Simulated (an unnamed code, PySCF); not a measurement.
Reaction R1 + R2 → P1 + P2, each structure at its B3LYP-D3(BJ)/def2-TZVP stationary point, reached from a drawn start (curvature not checked).
R1, SiF4 (SMILES F[Si](F)(F)F) (charge 0, multiplicity 1, Z-matrix in Å and degrees):
```
Si
F 1 1.5673
F 1 1.5673 2 109.47
F 1 1.5673 2 109.47 3 120.00
F 1 1.5674 2 109.47 3 -120.00
```
P1: F3HOSi (SMILES O[Si](F)(F)F), charge 0, multiplicity 1.
P2, HF (SMILES F) (charge 0, multiplicity 1):
```xyz
2

F      0.0000     0.0000     0.4622
H      0.0000     0.0000    -0.4622
```
R2: H2O (SMILES O), charge 0, multiplicity 1.

P less R. No zero-point or thermal terms. One arrangement of each flexible species, with no search for the lowest.

Correlated levels freeze the cores.

The values were computed with the unnamed code (Gaussian orbitals); PySCF for the D3/D4 terms. All values are computed, each at the level named.

Total energies in hartree:

```csv
structure,PBE/def2-TZVPP,B3LYP-D3(BJ)/def2-TZVPP,CCSD(T)/cc-pV(Q+d)Z
R1,-688.809129,-689.361932,-688.446394
P1,-664.783725,-665.324254,-664.420295
P2,-100.393473,-100.492903,-100.373106
R2,-76.380147,-76.467236,-76.359711
```

Work out the reaction energy at each level in kJ/mol (1 hartree = 2625.49964 kJ/mol), and say how far PBE/def2-TZVPP lies from CCSD(T)/cc-pV(Q+d)Z.


- PBE/def2-TZVPP: (-664.783725) + (-100.393473) − (-688.809129) − (-76.380147) = 0.012078 hartree = 31.7 kJ/mol
- B3LYP-D3(BJ)/def2-TZVPP: (-665.324254) + (-100.492903) − (-689.361932) − (-76.467236) = 0.012011 hartree = 31.5 kJ/mol
- CCSD(T)/cc-pV(Q+d)Z: (-664.420295) + (-100.373106) − (-688.446394) − (-76.359711) = 0.012704 hartree = 33.4 kJ/mol
PBE/def2-TZVPP less CCSD(T)/cc-pV(Q+d)Z: -1.7 kJ/mol. CCSD(T)/cc-pV(Q+d)Z is the level counted from, the highest shown, and no exact or measured value.

The unnamed code is a first-principles code.
